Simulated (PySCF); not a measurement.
**C5H5F3Si: core ionisation energies**

Species: C5H5F3Si.
Bonds: F1–C2, C2–F3, C2–F4, C2–C5, C5–C6 (double), C6–Si7, Si7–C8, C8–C9 (double), C5–C9. Hydrogens: H10 on C6; H11, H12 on Si7; H13 on C8; H14 on C9.

Theory: delta-SCF UKS SCAN, pcX-2 on the ionised atom, pcseg-1 elsewhere, spin-free X2C in PySCF. Binding energies are ΔSCF values: E(core-ionised, relaxed orbitals) − E(ground state) at a fixed geometry, referred to the vacuum level.

Problem. Give the core binding energies atom by atom.

Solution. 
| atom(s) | environment | level | binding energy (eV) | 2p1/2 (eV) | above the level's lowest (eV) | count |
| --- | --- | --- | --- | --- | --- | --- |
| F1/F3/F4 | fluorine of a CF3 group | F 1s | 693.73 | – | 0.00 | 3 |
| C2 | CF3 carbon | C 1s | 298.12 | – | +8.04 | 1 |
| C5 | fully substituted alkene carbon | C 1s | 291.39 | – | +1.31 | 1 |
| C6 | alkene CH carbon | C 1s | 290.19 | – | +0.11 | 1 |
| Si7 | SiH2 silicon | Si 2p3/2 | 107.01 | 107.63 | 0.00 | 1 |
| Si7 | SiH2 silicon | Si 1s | 1846.79 | – | 0.00 | 1 |
| C8 | alkene CH carbon | C 1s | 290.08 | – | 0.00 | 1 |
| C9 | alkene CH carbon | C 1s | 291.08 | – | +1.00 | 1 |

Lowest listed C 1s: C8, bonded to C (double bond), H and Si. Highest, 8.04 eV above it: C2, bonded to 3 F and C. The widest gap between neighbouring values is 6.73 eV, between 291.39 and 298.12 eV.

Problem. Which photon wavelength matches the Si 2p3/2 of Si7 threshold?

Solution. λ = hc/E = 12398.42 eV Å / 107.01 eV = 115.862 Å.

Problem. Express the binding energy of Si 2p3/2 of Si7 in atomic units and per mole.

Solution. 107.01 eV = 3.9325 Eh = 10325 kJ/mol.

One atom of each set of topologically equivalent atoms was ionised and stands for the set; in this conformer not all members are related by symmetry, and their own values weren't computed. Spin contamination (⟨S²⟩ against 0.75 for a pure doublet) is marked for C 1s of C5 (0.90) and C 1s of C9 (0.91), which makes these values less certain. The 2p values aren't plain energy differences: one relaxed spin-free 2p hole is combined with a matrix within the shell (ground-state 2p orbital-energy differences and spin–orbit coupling). 2p3/2, the mean of its two sublevels, lies a third of the splitting below the shell's mean and 2p1/2 two thirds above it; the statistical areas are 2:1. 2p1/2 minus 2p3/2 (ligand field included): Si 0.62 eV. Geometry: PBE0-D3(BJ)/def2-SVP; no solvent, vibrations or thermal averaging.

Hardware: Arm Neoverse V2, one thread, shared host with 48 logical CPUs at a one-minute load of 56. Cost: 79 s, 0.87 GiB resident at most.

Shape of the structure used: `[F:1][C:2]([F:3])([F:4])[C:5]1=[CH:6][SiH2:7][CH:8]=[CH:9]1`: F1–C2–C5–C6 121°.
